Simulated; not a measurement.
Final energies of [NbF4]+ ([F][Nb+]([F])([F])[F]) in kcal/mol relative to the state "singlet", each level at its own relaxed geometry (unnamed code in def2-TZVP with def2 ECPs; open shells unrestricted; singlets unrestricted at PBE, unrestricted at r2SCAN, unrestricted at B3LYP (VWN5), unrestricted at PBE0). A few starts can't show that the lowest structure is among them.

The multiplicity alone is fixed; the levels may sit in different spatial states of the open shells.

The structure taken as zero, at PBE0/def2-TZVP with def2 ECPs:

```xyz
5

Nb     0.0001     0.0001     0.0000
F      1.1674     0.8401    -1.0556
F      0.8743    -1.1092     1.0898
F     -1.1446    -0.9314    -1.0022
F     -0.8972     1.2004     0.9680
```
Charge +1, spin multiplicity 1.

```csv
state,ends at PBE0 as,PBE,r2SCAN,B3LYP (VWN5),PBE0
singlet,"bonds of the start, tetrahedral (Td)",0.0,0.0,0.0,0.0
triplet,"bonds of the start, four-coordinate with largest angles of 123° and 115° (C2v)",118.1,117.2,115.0,…
```

### Question
Estimate the withheld PBE0 energies.

### Answer

- triplet, PBE0: 116.3

Spin–orbit coupling is left out, which matters for heavy atoms.
